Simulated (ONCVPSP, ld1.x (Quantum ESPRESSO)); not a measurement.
**Hardness and transferability of assorted potentials**

Generated with ld1.x 7.5 (TM, RRKJ, ultrasoft, PAW), atompaw 4.2 or ONCVPSP 4.0.1. The cutoff is in Ry: for ld1.x and atompaw files where the sum of valence levels is converged to 10 mRy in a Bessel basis, for ONCV files where the hardest occupied wave has 1 mHa per electron of residual kinetic energy. The error is the largest all-electron minus pseudo excitation energy over each file’s own test configurations (ionisations up to +4, promotions, holes and added fractions of an electron), all of which were solved. The labels leave out finer settings (local radius, basis sizes, second energies), which also bear on the numbers. Spin-polarised tests are not counted. The rows are a selection from randomly drawn settings: files with unsolved tests, undetermined cutoffs or missed reference levels are left out.

A true bound ghost makes a file unfit for plane-wave use even where its test errors are small: the radial tests pick states by their node count and pass the ghost by.

```tsv
element	potential	cutoff (Ry)	largest error (meV)	bound ghosts
S	ONCV, LDA (Perdew-Wang 92), non-relativistic, rc 1.45/1.25 (sp), local smoothed, core correction yes, reference 3s2 3p3, qcut 5.7/5.4, projectors 3/1	27	+64	s
Rb	ONCV, Wu-Cohen, fully relativistic, rc 2.92/2.44/2.44 (spd), local d, core correction yes, reference 4s2 4p6 5s0.5, qcut 6.3/7.5/5.1, projectors 2/2/0	22	-2.4	none
Nb	TM, PBE, scalar-relativistic, rc 1.15/1.45/1.50 (spd), local d, core correction no, reference 4s2 4p6 4d3 5s0 5p0	90	-71	none
Pt	ONCV, LDA (Perdew-Zunger), fully relativistic, rc 2.25/1.40/1.85 (spd), local smoothed, core correction no, reference 5p6 5d9 6s1, qcut 2.6/10.6/9.7, projectors 2/2/1	74	+40	s
Hg	ONCV, PBEsol, scalar-relativistic, rc 1.70/1.55/1.50 (spd), local smoothed, core correction no, reference 5s2 5p6 5d10 6s2, qcut 7.2/9.1/7.1, projectors 2/1/2	52	+198	none
Rn	ONCV, Wu-Cohen, scalar-relativistic, rc 1.65/1.70/1.05/1.50 (spdf), local smoothed, core correction yes, reference 5d10 6s2 6p5.75, qcut 3.5/5/8.5/8.6, projectors 2/2/2/2	61	-286	s, p, f
Np	ONCV, LDA (Perdew-Wang 92), scalar-relativistic, rc 2.60/2.30/3.90/1.40 (spdf), local smoothed, core correction yes, reference 5f4 6s2 6p6 6d1 7s1.5, qcut 4.6/5.4/3.2/12.1, projectors 2/2/2/2	105	-15	s, p, d
```

Question: Fill in the row for Ru: ONCV, LDA (Perdew-Wang 92), scalar-relativistic, rc 1.20/1.75/2.10 (spd), local smoothed, core correction yes, reference 4s2 4p6 4d5, qcut 6.3/7.4/7.3, projectors 2/1/2.

Answer: cutoff 149 Ry, largest error +46 meV, bound ghosts: none.

Question: Fill in the row for Tc: ONCV, PBE, scalar-relativistic, rc 1.50/1.60/2.30 (spd), local smoothed, core correction yes, reference 4s2 4p6 4d5 5s1.75 5p0.25, qcut 8.1/9.5/6.3, projectors 2/2/2.

Answer: cutoff 52 Ry, largest error +13 meV, bound ghosts: none.

Question: Fill in the row for Re: ONCV, LDA (Perdew-Wang 92), scalar-relativistic, rc 1.90/1.60/1.50/0.55 (spdf), local smoothed, core correction yes, reference 4f14 5s2 5p6 5d5 6s2, qcut 6.3/9.5/6.7/22.2, projectors 2/3/1/2.

Answer: cutoff 2188 Ry, largest error -22 meV, bound ghosts: s, p, d.

Timing: 10 timed runs behind this needed 1.8 to 8.8 s of wall time each (median 4.5 s), on one thread (processor not recorded).
